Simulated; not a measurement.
```yaml
crystal:
  periodic: [false, false, false]
  atoms:
    - {symbol: F, position_ang: [-0.267395, -0.558599, 1.487054]}
    - {symbol: C, position_ang: [-0.178103, -0.325035, 0.535391]}
    - {symbol: C, position_ang: [0.556282, 0.199875, 0.377757]}
    - {symbol: B, position_ang: [0.460172, 0.459647, -0.658133]}
    - {symbol: Al, position_ang: [-0.797809, -0.245883, -0.625757]}
    - {symbol: H, position_ang: [0.951304, 0.372838, 0.875885]}
    - {symbol: H, position_ang: [1.000412, 0.911496, -1.105121]}
    - {symbol: H, position_ang: [-1.744622, -0.720299, -0.870378]}
basis:
  gaussian: {orbitals: x2c-TZVPPall, fitting: {mean_field: cc-pVTZ-jkfit}}
magnetization: {spin_polarized: true, initial_magnetization: 2}
hamiltonian: {xc: {name: CAM-B3LYP}}
output: {forces: true}
```

```sh
$ dft run in.yaml --threads 2 --pin off --events-out ev --progress --plain --max-ram 4352MiB
```

Output, abridged:

```
Functional definition: CAM-B3LYP
527 factors; integrals over basis functions are off by at most 8.1e-1 eV
527 factors; integrals over basis functions are off by at most 5.1e-6 eV
mean field evaluation 1: about -12032.3679 eV, gradient 9.7e1 eV
mean field evaluation 2: about -11882.7744 eV, gradient 1.8e2 eV
mean field evaluation 4: about -12065.8578 eV, gradient 1.2e1 eV
mean field evaluation 8: about -12066.6539 eV, gradient 7.5e-1 eV
mean field evaluation 16: about -12066.6886 eV, gradient 1.5e-2 eV
mean field -12066.68857364 eV, -443.4426259859 hartree, gradient 5.8e-5 eV, S^2 2.003264; 2 other end points of the search recorded, 0 dependent functions left out
reference -12066.68869018 eV, -443.4426302686 hartree; 22, 20 occupied and 186, 188 virtual orbitals, 527 factors
Total energy: -12066.68869018 eV, -443.4426302686 hartree
Relativity: scalar
Atom 0 at    -0.267395    -0.558599     1.487054 Å, force   -11.613963   -18.567766    57.492669 eV/Å
Atom 1 at    -0.178103    -0.325035     0.535391 Å, force   -42.867401   -40.098460     8.029940 eV/Å
Atom 2 at     0.556282     0.199875     0.377757 Å, force    38.474575    27.130870   -29.106507 eV/Å
Atom 3 at     0.460172     0.459647    -0.658133 Å, force     4.351808    11.117286   -29.302996 eV/Å
Atom 4 at    -0.797809    -0.245883    -0.625757 Å, force   -19.691525     0.838075   -30.796128 eV/Å
Atom 5 at     0.951304     0.372838     0.875885 Å, force    35.678449    15.916723    43.409722 eV/Å
Atom 6 at     1.000412     0.911496    -1.105121 Å, force    13.298437    11.904847   -13.891284 eV/Å
Atom 7 at    -1.744622    -0.720299    -0.870378 Å, force   -17.630381    -8.241574    -5.835416 eV/Å
Dipole moment:     0.116791    -0.081196     0.318616 e Å
```

In this input the geometry is squeezed to about two thirds of its size. The calculation finished and met its thresholds. The result belongs to that input, not to the molecule as meant.
